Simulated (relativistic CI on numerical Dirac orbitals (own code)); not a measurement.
# Forbidden transitions in Fl65+

Computed by Dirac-Coulomb-Breit CI, orbitals from a KLI potential per configuration, model QED (radiative potential, 1s self-energy scaled to tabulated hydrogen-like ionisation energies up to Z = 110 and extrapolated), unscaled Slater integrals (own radial code, finite nucleus).

Configurations in the expansion (outside the closed core [Ar] 3d10): 4s²4p⁶4d¹⁰4f³, 4s²4p⁶4d⁹4f⁴, 4s²4p⁶4d¹⁰4f²5s, 4s²4p⁵4d¹⁰4f⁴, 4s²4p⁶4d¹⁰4f5s², 4s²4p⁶4d¹⁰4f²5p, 4s²4p⁴4d¹⁰4f⁵, 4s²4p⁶4d⁹4f³5s, 4s4p⁶4d¹⁰4f⁴, 4s²4p⁶4d¹⁰4f5s5p, 4s²4p⁶4d¹⁰4f²5d, 4s²4p⁶4d⁹4f²5s², 4s²4p⁶4d⁹4f³5p, 4s²4p⁶4d¹⁰4f5s5d, 4s²4p⁶4d¹⁰4f5p², 4s²4p⁶4d¹⁰4f²5f, 4s²4p⁶4d¹⁰4f²5g, 4p⁶4d¹⁰4f⁵, 4s²4p⁶4d¹⁰4f5p5d, 4s²4p⁵4d¹⁰4f³5s, 4s²4p⁶4d¹⁰4f²6s, 4s²4p⁵4d¹⁰4f²5s², 4s²4p⁶4d¹⁰4f5d², 4s²4p⁶4d¹⁰4f²6p, 4s²4p⁶4d¹⁰4f²6d, 4s²4p⁶4d¹⁰4f²6g, 4s4p⁶4d¹⁰4f²5s², 4s²4p⁶4d¹⁰4f²7s, 4p⁶4d¹⁰4f⁴5s. Levels of other configurations are missing.

| λ vac (nm) | Lower | Upper | Type | A (s⁻¹) | gf | Branching (%) |
| --- | --- | --- | --- | --- | --- | --- |
| 21.246 | 4s²4p⁶4d¹⁰4f³ ²H°9/2 [16] | 4s²4p⁶4d¹⁰4f³ ²G°7/2 [34] | M1 | 4.84e+05 | 2.62e-05 | 63.8 |
| 21.386 | 4s²4p⁶4d¹⁰4f³ ⁴I°11/2 [4] | 4s²4p⁶4d¹⁰4f³ ²H°11/2 [21] | M1 | 2.35e+05 | 1.94e-05 | 22.4 |
| 21.691 | 4s²4p⁶4d¹⁰4f³ ²K°13/2 [6] | 4s²4p⁶4d¹⁰4f³ ²I°13/2 [28] | M1 | 2.52e+05 | 2.48e-05 | 41.7 |
| 21.820 | 4s²4p⁶4d¹⁰4f³ ⁴I°9/2 [1] | 4s²4p⁶4d¹⁰4f³ ²G°7/2 [8] | M1 | 2.05e+05 | 1.17e-05 | 87.9 |
| 21.966 | 4s²4p⁶4d¹⁰4f³ ⁴I°11/2 [4] | 4s²4p⁶4d¹⁰4f³ ²H°9/2 [19] | M1 | 1.82e+05 | 1.32e-05 | 9.9 |
| 22.623 | 4s²4p⁶4d¹⁰4f³ ⁴D°5/2 [12] | 4s²4p⁶4d¹⁰4f³ ⁴D°7/2 [32] | M1 | 9.04e+05 | 5.55e-05 | 70.5 |
| 22.943 | 4s²4p⁶4d¹⁰4f³ ²D°3/2 [2] | 4s²4p⁶4d¹⁰4f³ ⁴D°1/2 [13] | M1 | 6.42e+05 | 1.01e-05 | 99.6 |
| 22.981 | 4s²4p⁶4d¹⁰4f³ ²D°3/2 [2] | 4s²4p⁶4d¹⁰4f³ ⁴D°5/2 [12] | M1 | 3.61e+05 | 1.71e-05 | 38.5 |
| 23.177 | 4s²4p⁶4d¹⁰4f³ ²L°15/2 [10] | 4s²4p⁶4d¹⁰4f³ ²L°17/2 [29] | M1 | 5.48e+05 | 7.94e-05 | 99.5 |
| 23.480 | 4s²4p⁶4d¹⁰4f³ ⁴D°5/2 [12] | 4s²4p⁶4d¹⁰4f³ ²F°5/2 [31] | M1 | 9.03e+05 | 4.48e-05 | 40.1 |
| 23.567 | 4s²4p⁶4d¹⁰4f³ ²G°9/2 [5] | 4s²4p⁶4d¹⁰4f³ ²H°11/2 [21] | M1 | 6.75e+05 | 6.75e-05 | 64.1 |
| 23.883 | 4s²4p⁶4d¹⁰4f³ ⁴I°9/2 [1] | 4s²4p⁶4d¹⁰4f³ ²G°9/2 [5] | M1 | 8.39e+05 | 7.18e-05 | 99.9 |
| 24.273 | 4s²4p⁶4d¹⁰4f³ ²G°9/2 [5] | 4s²4p⁶4d¹⁰4f³ ²H°9/2 [19] | M1 | 1.23e+06 | 1.09e-04 | 66.9 |
| 24.330 | 4s²4p⁶4d¹⁰4f³ ⁴D°1/2 [13] | 4s²4p⁶4d¹⁰4f³ ²D°3/2 [30] | M1 | 9.07e+05 | 3.22e-05 | 47.4 |
| 24.557 | 4s²4p⁶4d¹⁰4f³ ⁴I°11/2 [4] | 4s²4p⁶4d¹⁰4f³ ⁴I°13/2 [18] | M1 | 2.05e+06 | 2.59e-04 | 90.7 |
| 24.906 | 4s²4p⁶4d¹⁰4f³ ⁴F°3/2 [9] | 4s²4p⁶4d¹⁰4f³ ⁴S°3/2 [23] | M1 | 1.39e+06 | 5.17e-05 | 80.5 |
| 25.515 | 4s²4p⁶4d¹⁰4f³ ⁴F°5/2 [7] | 4s²4p⁶4d¹⁰4f³ ⁴F°7/2 [22] | M1 | 1.15e+06 | 8.98e-05 | 67.1 |
| 25.673 | 4s²4p⁶4d¹⁰4f³ ²K°13/2 [6] | 4s²4p⁶4d¹⁰4f³ ⁴I°15/2 [20] | M1 | 5.42e+05 | 8.57e-05 | 52.3 |
| 25.704 | 4s²4p⁶4d¹⁰4f³ ²G°7/2 [8] | 4s²4p⁶4d¹⁰4f³ ⁴F°7/2 [22] | M1 | 3.95e+05 | 3.13e-05 | 23.0 |
| 25.871 | 4s²4p⁶4d¹⁰4f³ ²I°11/2 [15] | 4s²4p⁶4d¹⁰4f³ ²I°13/2 [28] | M1 | 2.60e+05 | 3.65e-05 | 43.1 |
| 25.968 | 4s²4p⁶4d¹⁰4f³ ⁴G°7/2 [11] | 4s²4p⁶4d¹⁰4f³ ⁴G°9/2 [25] | M1 | 1.18e+06 | 1.19e-04 | 70.4 |
| 26.067 | 4s²4p⁶4d¹⁰4f³ ²I°11/2 [15] | 4s²4p⁶4d¹⁰4f³ ²I°11/2 [27] | M1 | 5.90e+05 | 7.21e-05 | 63.9 |
| 26.532 | 4s²4p⁶4d¹⁰4f³ ²F°5/2 [3] | 4s²4p⁶4d¹⁰4f³ ⁴D°5/2 [12] | M1 | 5.75e+05 | 3.64e-05 | 61.3 |
| 26.636 | 4s²4p⁶4d¹⁰4f³ ⁴I°9/2 [1] | 4s²4p⁶4d¹⁰4f³ ⁴I°11/2 [4] | M1 | 1.46e+06 | 1.86e-04 | 100.0 |
| 26.853 | 4s²4p⁶4d¹⁰4f³ ²G°7/2 [8] | 4s²4p⁶4d¹⁰4f³ ²H°9/2 [19] | M1 | 4.12e+05 | 4.45e-05 | 22.3 |
| 27.034 | 4s²4p⁶4d¹⁰4f³ ²D°3/2 [2] | 4s²4p⁶4d¹⁰4f³ ⁴F°3/2 [9] | M1 | 7.26e+05 | 3.18e-05 | 93.3 |
| 27.314 | 4s²4p⁶4d¹⁰4f³ ²D°3/2 [2] | 4s²4p⁶4d¹⁰4f³ ⁴F°5/2 [7] | M1 | 7.41e+05 | 4.97e-05 | 90.1 |
| 28.188 | 4s²4p⁶4d¹⁰4f³ ²F°5/2 [3] | 4s²4p⁶4d¹⁰4f³ ⁴G°7/2 [11] | M1 | 9.97e+05 | 9.50e-05 | 98.0 |
| 28.489 | 4s²4p⁶4d¹⁰4f³ ²L°15/2 [10] | 4s²4p⁶4d¹⁰4f³ ⁴I°15/2 [20] | M1 | 4.93e+05 | 9.59e-05 | 47.5 |
| 30.246 | 4s²4p⁶4d¹⁰4f³ ²K°13/2 [6] | 4s²4p⁶4d¹⁰4f³ ⁴I°13/2 [18] | M1 | 2.06e+05 | 3.96e-05 | 9.1 |

Terms are leading LS components. Brackets give the number of a level in order of energy, since labels repeat. The list gives strong lines, with weight on those to low levels, among the lowest 400 of 9933 levels, so that lines to higher ones, which can be the strongest, are missing. Levels whose partners in the same complex of configurations lie outside the list can be far off, and so can their lines. Rates are taken at the computed energies, electric ones in the length gauge.

At this charge energies of transitions that change n are usually good to better than 1 %, and those within a shell (Δn = 0) to a few per cent.

LS names give the leading component of a level, which can be under half, so a name can repeat, a term be missing and a line seem to break the LS rules.

Time and hardware: the calculation behind this needed 16 s (wall time) on one thread (processor not recorded).
